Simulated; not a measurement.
All-electron atom: Lv in [Rn] 5f12.5 6d10 7s2 7p5.5 (fractional occupations, a model configuration). All-electron calculation, Dirac Kohn-Sham, LDA (Slater exchange, Perdew-Wang correlation), spin-unpolarised, spherical densities, finite nucleus; open shells fill j = l - 1/2 first; Fermi nuclear charge, rms radius 6.12 fm (estimated from 0.836 A^(1/3) + 0.57 fm). Program: a radial shooting solver on a logarithmic mesh with Libxc functionals. Some entries of the table are withheld. Estimate them.

orbital  occ.  eigenvalue (Ry)  <r^2> (bohr^2)
1s1/2       2        -15497.21       0.0001240
2s1/2       2        -3207.585        0.001746
2p1/2       2        -3140.267        0.001096
2p3/2       4        -2162.551        0.002243
3s1/2       2        -868.4676             (1)
3p1/2       2        -832.5016         0.01006
3p3/2       4        -594.6231         0.01604
3d3/2       4        -535.1830         0.01168
3d5/2       6        -496.5022         0.01317
4s1/2       2        -254.1437         0.05241
4p1/2       2              (2)         0.05036
4p3/2       4              (3)         0.07417
4d3/2       4        -138.0761         0.06988
4d5/2       6        -127.4566         0.07649
4f5/2       6        -89.32859         0.06459
4f7/2       8        -86.16443         0.06744
5s1/2       2        -69.87370          0.1994
5p1/2       2        -61.41109          0.2045
5p3/2       4        -41.06389          0.2956
5d3/2       4              (4)             (5)
5d5/2       6              (6)             (7)
6s1/2       2        -14.86591          0.7751
6p1/2       2        -11.57130             (8)
5f5/2       6        -10.73486          0.4515
5f7/2     6.5        -10.08675          0.4718
6p3/2       4         -6.70376             (9)
6d3/2       4         -2.67561           1.914
6d5/2       6         -2.20862           2.169
7s1/2       2         -1.80345           3.981
7p1/2       2         -0.96199           5.462
7p3/2     3.5         -0.38667           10.86

Answer. 
(1) 3s1/2 <r^2> (bohr^2): 0.01166
(2) 4p1/2 eigenvalue (Ry): -235.8448
(3) 4p3/2 eigenvalue (Ry): -167.2084
(4) 5d3/2 eigenvalue (Ry): -28.55052
(5) 5d3/2 <r^2> (bohr^2): 0.3267
(6) 5d5/2 eigenvalue (Ry): -25.73151
(7) 5d5/2 <r^2> (bohr^2): 0.3569
(8) 6p1/2 <r^2> (bohr^2): 0.8583
(9) 6p3/2 <r^2> (bohr^2): 1.309

Time and hardware: the run behind this took 0.27 s of wall time on one thread (processor not recorded).
